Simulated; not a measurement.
Reactions of GeH3NO, SMILES `[NH2][Ge][OH]`.

Computed with an electronic-structure code on PBE0-D4/def2-TZVP structures; ΔE is electronic, products minus reactants. CBS: MP2 limit from def2 TZ/QZ plus the TZ coupled-cluster correction, frozen cores. This one scheme is used for every species. DFT in def2-TZVPP. def2 core potentials past Kr. For Br, Ge, Sn outer-core shells are correlated without core-valence functions, which leaves a few kJ/mol of doubt a bond. Scalar relativity is left out up to krypton. Each species was taken in one conformer, which may not be the lowest.

| reaction | ωB97X-V (kJ/mol) | MP2/CBS(def2) (kJ/mol) | CCSD(T)/CBS(def2) (kJ/mol) |
| --- | --- | --- | --- |
| `[NH2][Ge][OH]` + NH₃ → `[NH2][Ge][NH2]` + H₂O | 27 | 20 | 22 |
| `[NH2][Ge][OH]` + `CC(=O)C(C)C` → `C[CH](C)[Ge][NH2]` + acetic acid | 61 | 64 | 62 |
| `[NH2][Ge][OH]` + `C[S][Zn][Br]` → `C[S][Ge][OH]` + `[NH2][Zn][Br]` | 35 | 31 | 33 |
| `[NH2][Ge][OH]` + H₂S → `[NH2][Ge][SH]` + H₂O | -14 | -26 | -23 |
| `[NH2][Ge][OH]` + CH₃SH → `C[S][Ge][NH2]` + H₂O | -10 | -27 | -22 |
| `[NH2][Ge][OH]` + silanol → `[OH][Ge][O][SiH3]` + NH₃ | -49 | -48 | -48 |
| `[NH2][Ge][OH]` + H–F → `[NH2][Ge][F]` + H₂O | -45 | -37 | -39 |
| `[NH2][Ge][OH]` + H₂O → `[OH][Ge][OH]` + NH₃ | -29 | -23 | -23 |
| `[NH2][Ge][OH]` + `[SH][SnH2][Cl]` → `[NH2][Ge][SH]` + `[OH][SnH2][Cl]` | 22 | 20 | 19 |

Largest T1 diagnostic: 0.015, for `[OH][Ge][OH]`.

Wall times of runs on species here (2 to 16 atoms): PBE0-D4/def2-TZVPP single point (21 runs), 0.15 to 7.5 s each on 2 to 8 threads, plus one NVIDIA H100 GPU for one of the runs; PBE0-D4/def2-TZVP vibrational analysis (18 runs), 0.8 s to 3.2 min each on 2 to 8 threads. They ran on various AMD EPYC, Arm Neoverse and Intel Xeon processors (where recorded). Some hosts and some GPUs were shared, so the times are rough. The program was a development build.
